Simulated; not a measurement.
Reactions of `BC(C)(Cl)Cl`.

Gas-phase electronic energies from the program, PBE0-D4/def2-TZVP geometries. CBS: MP2 limit from def2 TZ/QZ plus the TZ coupled-cluster correction, frozen cores. This one scheme is used for every species. DFT in def2-TZVPP. B3LYP here is the variant with VWN-RPA as its local correlation; programs differ in this. For Br outer-core shells are correlated without core-valence functions, which leaves a few kJ/mol of doubt a bond. Scalar relativity is left out up to krypton. Each species was taken in one conformer, which may not be the lowest. Close contacts that the SMILES don't draw, and that count in the energies: Cl···B 2.11 Å in `BC(C)(Cl)Cl`; B···Cl 2.43 Å in `CC(Cl)BCl`; Cl···B 2.13 Å in `BC(C)Cl`.

```
                                                                 reaction  CCSD(T)/CBS(def2) (eV)
                                              `BC(C)(Cl)Cl` → `CC(Cl)BCl`                   -1.58
                      `BC(C)(Cl)Cl` + `COCBCl` → `BBCOC` + `CC(Cl)(Cl)Cl`                    2.03
                               `BC(C)(Cl)Cl` + HCl → `CC(Cl)(Cl)Cl` + BH₃                       ?
`BC(C)(Cl)Cl` + `C[SiH](F)[SiH2]Cl` → `B[SiH2][SiH](C)F` + `CC(Cl)(Cl)Cl`                       ?
                                     `BC(C)(Cl)Cl` + H₂ → `BC(C)Cl` + HCl                   -0.86
                          `BC(C)(Cl)Cl` + `FBBr` → `BBBr` + `CC(F)(Cl)Cl`                    2.41
                                         `BC(C)(Cl)Cl` → `Cl[C]Cl` + `BC`                    3.35
                              `BC(C)(Cl)Cl` + `OBF` → `BOBF` + `CC(Cl)Cl`                       ?
                            `BC(C)(Cl)Cl` + `N=CO` → `BOC=N` + `CC(Cl)Cl`                   -1.02
                  `BC(C)(Cl)Cl` + `CCC(=N)N` → `BCC(=N)N` + `CC(C)(Cl)Cl`                   -0.04
```

(1) Fill in the missing values. (Best estimate.)

Largest T1 diagnostic: 0.020, for `Cl[C]Cl`.

## Answers

(1) The calculation gave: `BC(C)(Cl)Cl` + HCl → `CC(Cl)(Cl)Cl` + BH₃: +1.03 eV; `BC(C)(Cl)Cl` + `C[SiH](F)[SiH2]Cl` → `B[SiH2][SiH](C)F` + `CC(Cl)(Cl)Cl`: +2.05 eV; `BC(C)(Cl)Cl` + `OBF` → `BOBF` + `CC(Cl)Cl`: -1.04 eV.

Wall times of runs on species here (2 to 13 atoms): PBE0-D4/def2-TZVPP single point (24 runs), 0.05 to 6 s each; PBE0-D4/def2-TZVP relaxation (24 runs), 0.15 s to 1.9 min each; CCSD(T)/def2-TZVPP single point (24 runs), 0.1 s to 3.1 min each; PBE0-D4/def2-TZVP vibrational analysis (21 runs), 0.15 s to 4.3 min each. They ran on 2 to 4 threads of various AMD EPYC, Arm Neoverse and Intel Xeon processors (where recorded). Some hosts were shared with other jobs. The program was a development build.
